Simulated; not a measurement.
C6H29O20Sn12³⁺ (relaxed from a model of [(RSn)12O14(OH)6]2+, R = Me/H, whose bonding it doesn't keep): single points at one geometry.

```yaml
crystal:
  periodic: [false, false, false]
  atoms:
    - {symbol: Sn, position_ang: [-0.238351, 2.459116, 2.462779]}
    - {symbol: Sn, position_ang: [1.505278, 3.456563, -0.277451]}
    - {symbol: Sn, position_ang: [2.553811, 0.702600, 1.413755]}
    - {symbol: Sn, position_ang: [-0.351378, 1.802681, -2.491940]}
    - {symbol: Sn, position_ang: [1.602052, -2.054343, -0.299001]}
    - {symbol: Sn, position_ang: [-3.017241, 0.844294, 1.414781]}
    - {symbol: Sn, position_ang: [-0.644629, -1.394417, 2.087209]}
    - {symbol: Sn, position_ang: [-2.508750, 3.287926, -0.718385]}
    - {symbol: Sn, position_ang: [2.422807, 0.241191, -2.533435]}
    - {symbol: Sn, position_ang: [-0.473862, -1.248157, -3.556804]}
    - {symbol: Sn, position_ang: [-2.336731, -2.527690, -0.550169]}
    - {symbol: Sn, position_ang: [-3.333203, 0.517881, -2.515817]}
    - {symbol: O, position_ang: [0.797881, 1.729313, 0.738350]}
    - {symbol: O, position_ang: [-1.242175, 0.547670, 2.524033]}
    - {symbol: O, position_ang: [-2.075979, 2.730721, 1.250105]}
    - {symbol: O, position_ang: [-0.488922, 3.410790, -1.173462]}
    - {symbol: O, position_ang: [1.633718, 2.083575, -1.956651]}
    - {symbol: O, position_ang: [1.338501, -1.069734, 1.573774]}
    - {symbol: O, position_ang: [2.763652, -0.292421, -0.532713]}
    - {symbol: O, position_ang: [-2.315313, 2.395391, -2.758436]}
    - {symbol: O, position_ang: [0.598201, 0.584354, -3.851087]}
    - {symbol: O, position_ang: [-0.408947, -2.471921, 0.227584]}
    - {symbol: O, position_ang: [1.240209, -1.513201, -2.307625]}
    - {symbol: O, position_ang: [-2.539154, -1.167803, 1.028256]}
    - {symbol: O, position_ang: [-3.490119, 1.413001, -0.555685]}
    - {symbol: O, position_ang: [-1.300315, -0.039947, -1.917224]}
    - {symbol: O, position_ang: [0.689851, 4.206102, 1.544535]}
    - {symbol: O, position_ang: [1.566241, 1.499969, 3.185919]}
    - {symbol: O, position_ang: [3.273413, 2.561398, 0.507037]}
    - {symbol: O, position_ang: [-1.425591, -2.851164, -2.448026]}
    - {symbol: O, position_ang: [-2.372373, -0.409676, -4.213707]}
    - {symbol: O, position_ang: [-3.789710, -1.408637, -1.645637]}
    - {symbol: C, position_ang: [-0.940900, 3.369880, 4.272498]}
    - {symbol: C, position_ang: [4.390767, 0.061433, 2.317042]}
    - {symbol: C, position_ang: [2.740237, -3.859914, -0.190655]}
    - {symbol: C, position_ang: [-0.866922, -2.709416, 3.756744]}
    - {symbol: C, position_ang: [4.124754, 0.234510, -3.820922]}
    - {symbol: C, position_ang: [-3.320830, -4.366172, -0.064168]}
    - {symbol: H, position_ang: [0.618104, 5.141413, 1.819287]}
    - {symbol: H, position_ang: [1.965028, 1.618338, 4.069789]}
    - {symbol: H, position_ang: [4.120287, 3.015244, 0.685697]}
    - {symbol: H, position_ang: [-1.902376, -3.496081, -3.011403]}
    - {symbol: H, position_ang: [-2.755850, -0.478982, -5.112103]}
    - {symbol: H, position_ang: [-4.725472, -1.555434, -1.395558]}
    - {symbol: H, position_ang: [-0.112394, 3.940726, 4.731520]}
    - {symbol: H, position_ang: [-1.781014, 4.040428, 4.015353]}
    - {symbol: H, position_ang: [-1.280242, 2.564773, 4.949830]}
    - {symbol: H, position_ang: [2.109253, 4.886303, -0.997847]}
    - {symbol: H, position_ang: [4.173901, -0.828608, 2.935891]}
    - {symbol: H, position_ang: [5.101175, -0.189666, 1.508551]}
    - {symbol: H, position_ang: [4.791446, 0.878593, 2.945362]}
    - {symbol: H, position_ang: [2.192032, -4.578515, 0.445514]}
    - {symbol: H, position_ang: [2.853716, -4.253494, -1.217716]}
    - {symbol: H, position_ang: [3.726929, -3.619753, 0.247147]}
    - {symbol: H, position_ang: [-4.433479, 0.871367, 2.371279]}
    - {symbol: H, position_ang: [-1.927115, -2.697231, 4.069971]}
    - {symbol: H, position_ang: [-0.557520, -3.724236, 3.445607]}
    - {symbol: H, position_ang: [-0.216923, -2.339334, 4.571308]}
    - {symbol: H, position_ang: [-3.444669, 4.705239, -0.851653]}
    - {symbol: H, position_ang: [4.564021, -0.780144, -3.805447]}
    - {symbol: H, position_ang: [3.766844, 0.504797, -4.831752]}
    - {symbol: H, position_ang: [4.841060, 0.984377, -3.436605]}
    - {symbol: H, position_ang: [-0.117725, -2.173940, -4.955854]}
    - {symbol: H, position_ang: [-3.923806, -4.205430, 0.850013]}
    - {symbol: H, position_ang: [-3.973453, -4.664233, -0.907322]}
    - {symbol: H, position_ang: [-2.544982, -5.135292, 0.113561]}
    - {symbol: H, position_ang: [-4.886724, 0.813030, -3.177823]}
basis:
  gaussian: {orbitals: def2-TZVP, fitting: {mean_field: def2-universal-jkfit}, initial_orbitals: start.molden}
total_charge: 3
hamiltonian: {xc: {name: B3LYP}, dispersion: d4}
scf: {omitted_lower_state_checks: [starts]}
output: {forces: true, orbitals: {seedname: orbitals}}
```

The file start.molden holds the orbitals of an earlier run on this structure, at another level or in another basis.

```sh
$ dft run in.yaml --threads 11 --pin off --events-out ev --progress --plain --max-ram 174080MiB --backend cuda --devices 0, --max-vram 75GiB
```

It prints (some lines left out):

```
Functional definition: B3LYP
5128 factors; integrals over basis functions are off by at most 8.7e-1 eV
mean field evaluation 1: about -117656.6358 eV, gradient 2.1e1 eV
mean field evaluation 2: about -117657.1290 eV, gradient 4.7e-1 eV
mean field evaluation 4: about -117657.1103 eV, gradient 1.2e-3 eV
mean field -117657.11034673 eV, -4323.8190543887 hartree, gradient 1.1e-5 eV, S^2 0.000000; 0 other end points of the search recorded, 0 dependent functions left out
reference -117657.11109641 eV, -4323.8190819387 hartree; 243, 243 occupied and 1337, 1337 virtual orbitals, 5128 factors
Total energy: -117664.57437795 eV, -4324.0933524766 hartree
Atom 0 at    -0.238351     2.459116     2.462779 Å, force     0.041933    -0.274743    -0.297836 eV/Å
Atom 1 at     1.505278     3.456563    -0.277451 Å, force    -0.199016    -0.412789     0.075919 eV/Å
Atom 2 at     2.553811     0.702600     1.413755 Å, force    -0.365287    -0.068956    -0.190152 eV/Å
Atom 3 at    -0.351378     1.802681    -2.491940 Å, force     0.011283    -0.038728     0.013951 eV/Å
Atom 4 at     1.602052    -2.054343    -0.299001 Å, force    -0.198975     0.415394     0.002662 eV/Å
Atom 5 at    -3.017241     0.844294     1.414781 Å, force     0.340891     0.020285    -0.163135 eV/Å
Atom 6 at    -0.644629    -1.394417     2.087209 Å, force     0.126734     0.342570    -0.315088 eV/Å
Atom 7 at    -2.508750     3.287926    -0.718385 Å, force     0.331745    -0.347642     0.136787 eV/Å
Atom 8 at     2.422807     0.241191    -2.533435 Å, force    -0.369362     0.034852     0.463567 eV/Å
Atom 9 at    -0.473862    -1.248157    -3.556804 Å, force     0.168861     0.246089     0.244093 eV/Å
Atom 10 at    -2.336731    -2.527690    -0.550169 Å, force     0.239305     0.214935     0.139406 eV/Å
Atom 11 at    -3.333203     0.517881    -2.515817 Å, force     0.297550     0.118057     0.143646 eV/Å
Atom 12 at     0.797881     1.729313     0.738350 Å, force     0.340811     0.357181     0.322859 eV/Å
Atom 13 at    -1.242175     0.547670     2.524033 Å, force    -0.008473    -0.152519    -0.454196 eV/Å
Atom 14 at    -2.075979     2.730721     1.250105 Å, force    -0.046386    -0.354745    -0.406265 eV/Å
Atom 15 at    -0.488922     3.410790    -1.173462 Å, force    -0.288367    -0.526231    -0.021472 eV/Å
Atom 16 at     1.633718     2.083575    -1.956651 Å, force    -0.374907    -0.428943     0.020541 eV/Å
Atom 17 at     1.338501    -1.069734     1.573774 Å, force    -0.350050     0.087830    -0.283228 eV/Å
Atom 18 at     2.763652    -0.292421    -0.532713 Å, force    -0.436649    -0.049247    -0.186061 eV/Å
Atom 19 at    -2.315313     2.395391    -2.758436 Å, force     0.452024    -0.566680     0.430907 eV/Å
Atom 20 at     0.598201     0.584354    -3.851087 Å, force    -0.478041    -0.023703     0.727451 eV/Å
Atom 21 at    -0.408947    -2.471921     0.227584 Å, force    -0.123323     0.339816    -0.087775 eV/Å
Atom 22 at     1.240209    -1.513201    -2.307625 Å, force    -0.085311     0.332135     0.209167 eV/Å
Atom 23 at    -2.539154    -1.167803     1.028256 Å, force     0.247900     0.182401    -0.239961 eV/Å
Atom 24 at    -3.490119     1.413001    -0.555685 Å, force     0.438762     0.068706     0.099728 eV/Å
Atom 25 at    -1.300315    -0.039947    -1.917224 Å, force     0.048915     0.368500    -0.486354 eV/Å
Atom 26 at     0.689851     4.206102     1.544535 Å, force    -0.011741     0.212247    -0.046531 eV/Å
Atom 27 at     1.566241     1.499969     3.185919 Å, force     0.138448     0.131471     0.224194 eV/Å
Atom 28 at     3.273413     2.561398     0.507037 Å, force     0.102449     0.234243     0.101479 eV/Å
Atom 29 at    -1.425591    -2.851164    -2.448026 Å, force    -0.370297    -0.023759    -0.142713 eV/Å
Atom 30 at    -2.372373    -0.409676    -4.213707 Å, force    -0.133291    -0.041871    -0.180662 eV/Å
Atom 31 at    -3.789710    -1.408637    -1.645637 Å, force    -0.178622     0.023099     0.233369 eV/Å
Atom 32 at    -0.940900     3.369880     4.272498 Å, force    -0.106391     0.126081     0.254548 eV/Å
Atom 33 at     4.390767     0.061433     2.317042 Å, force     0.256168    -0.093319     0.125369 eV/Å
Atom 34 at     2.740237    -3.859914    -0.190655 Å, force     0.180613    -0.278419     0.008815 eV/Å
Atom 35 at    -0.866922    -2.709416     3.756744 Å, force    -0.029595    -0.204150     0.270001 eV/Å
Atom 36 at     4.124754     0.234510    -3.820922 Å, force     0.277225     0.009784    -0.221687 eV/Å
Atom 37 at    -3.320830    -4.366172    -0.064168 Å, force    -0.157585    -0.310908     0.099957 eV/Å
Atom 38 at     0.618104     5.141413     1.819287 Å, force     0.059851    -0.595624    -0.178569 eV/Å
Atom 39 at     1.965028     1.618338     4.069789 Å, force    -0.253329    -0.076474    -0.562934 eV/Å
Atom 40 at     4.120287     3.015244     0.685697 Å, force    -0.544611    -0.281346    -0.116265 eV/Å
Atom 41 at    -1.902376    -3.496081    -3.011403 Å, force     0.299557     0.400323     0.342157 eV/Å
Atom 42 at    -2.755850    -0.478982    -5.112103 Å, force     0.247146     0.035005     0.583137 eV/Å
Atom 43 at    -4.725472    -1.555434    -1.395558 Å, force     0.581254     0.085893    -0.174871 eV/Å
Atom 44 at    -0.112394     3.940726     4.731520 Å, force    -0.452938    -0.303457    -0.234930 eV/Å
Atom 45 at    -1.781014     4.040428     4.015353 Å, force     0.453362    -0.349952     0.151150 eV/Å
Atom 46 at    -1.280242     2.564773     4.949830 Å, force     0.185129     0.440164    -0.346586 eV/Å
Atom 47 at     2.109253     4.886303    -0.997847 Å, force    -0.108310    -0.258182     0.134335 eV/Å
Atom 48 at     4.173901    -0.828608     2.935891 Å, force     0.130206     0.477982    -0.318765 eV/Å
Atom 49 at     5.101175    -0.189666     1.508551 Å, force    -0.368408     0.137778     0.442503 eV/Å
Atom 50 at     4.791446     0.878593     2.945362 Å, force    -0.202533    -0.446187    -0.332491 eV/Å
Atom 51 at     2.192032    -4.578515     0.445514 Å, force     0.311823     0.383744    -0.343320 eV/Å
Atom 52 at     2.853716    -4.253494    -1.217716 Å, force    -0.052477     0.200053     0.565187 eV/Å
Atom 53 at     3.726929    -3.619753     0.247147 Å, force    -0.532697    -0.149034    -0.237981 eV/Å
Atom 54 at    -4.433479     0.871367     2.371279 Å, force     0.250379    -0.002613    -0.163619 eV/Å
Atom 55 at    -1.927115    -2.697231     4.069971 Å, force     0.578851    -0.017275    -0.160611 eV/Å
Atom 56 at    -0.557520    -3.724236     3.445607 Å, force    -0.172715     0.545142     0.183188 eV/Å
Atom 57 at    -0.216923    -2.339334     4.571308 Å, force    -0.357463    -0.211180    -0.435324 eV/Å
Atom 58 at    -3.444669     4.705239    -0.851653 Å, force     0.167360    -0.256866     0.023065 eV/Å
Atom 59 at     4.564021    -0.780144    -3.805447 Å, force    -0.234280     0.563611    -0.016480 eV/Å
Atom 60 at     3.766844     0.504797    -4.831752 Å, force     0.215782    -0.153010     0.553981 eV/Å
Atom 61 at     4.841060     0.984377    -3.436605 Å, force    -0.385726    -0.419177    -0.218692 eV/Å
Atom 62 at    -0.117725    -2.173940    -4.955854 Å, force    -0.061442     0.160715     0.249002 eV/Å
Atom 63 at    -3.923806    -4.205430     0.850013 Å, force     0.329818    -0.106447    -0.513029 eV/Å
Atom 64 at    -3.973453    -4.664233    -0.907322 Å, force     0.363330     0.156880     0.476856 eV/Å
Atom 65 at    -2.544982    -5.135292     0.113561 Å, force    -0.448720     0.419005    -0.100716 eV/Å
Atom 66 at    -4.886724     0.813030    -3.177823 Å, force     0.271850    -0.047795     0.125322 eV/Å
Dipole moment:     0.181332    -0.908375     0.510627 e Å
Checks for a lower state left out: starts
```

Run time 19 s (11 threads of AMD EPYC 7R13 on a shared host and a whole NVIDIA H100 80GB HBM3), peak host memory 5.5 GiB.

First input, but with `gaussian: {orbitals: def2-SVP, fitting: {mean_field: def2-universal-jkfit}, initial_orbitals: start.molden}`, `hamiltonian: {xc: pbe0, dispersion: d4}`, `output: {orbitals: {seedname: orbitals}}` (abridged; 7 s):

```
Functional definition: PBE0
mean field -117525.70713988 eV, -4318.9900756052 hartree, gradient 4.9e-5 eV, S^2 0.000000
Total energy: -117529.93145932 eV, -4319.1453164813 hartree
Checks for a lower state left out: starts
```

Geometry: PBE-D4/def2-SVP.

In the def2 sets Sn takes a core potential; there is no spin–orbit coupling. B3LYP takes the VWN-RPA correlation. Single mean-field runs in def2-SVP, def2-TZVP are fitted with def2-universal-jkfit.
